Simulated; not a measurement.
These are the eigenvalues of the occupied orbitals of an atom or ion with whole-number occupations (hartree). All-electron calculation, scalar-relativistic Kohn-Sham, r2SCAN, spin-polarised, spherical densities, finite nucleus; meta-GGA in the generalised Kohn-Sham scheme; Fermi nuclear charge, rms radius of each element as measured or else 0.836 A^(1/3) + 0.57 fm. Program: a radial shooting solver on a logarithmic mesh with Libxc functionals.

orbital  eigenvalue
1s down   -4154.704
1s up     -4154.704
2s down   -776.0738
2s up     -776.0737
2p down   -647.6503
2p up     -647.6502
3s up     -196.7868
3s down   -196.7821
3p up     -160.8991
3p down   -160.8942
3d up     -129.0749
3d down   -129.0713
4s up     -51.13113
4s down   -51.12872
4p up     -39.35737
4p down   -39.35569
4d up     -27.23774
4d down   -27.23575
4f up     -14.34867
4f down   -14.34458
5s up     -12.38595
5s down   -12.37166
5p up      -8.77891
5p down    -8.75816
5d up      -4.87939
5d down    -4.85144
6s up      -3.03650
6s down    -3.00907
6p up      -2.11297
6p down    -2.09192
5f up      -1.38764

Which element is it, and in what charge state? The configuration may be excited. Open shells, if any, are filled with parallel spins first.

Answer. Z = 91, protactinium, charge +4: Pa4+ in [Rn] 5f1. The list shows which subshells hold electrons but not how many an open one holds; the 1s level, -4154.7 hartree, gives Z - s = 91.2 by -(Z - s)^2/2, which with screening and relativity narrows Z to a few neighbours, and the depths of the outer levels then fix element, charge and occupations together.

The calculation behind this took 0.28 s (wall time) on one thread (processor not recorded).
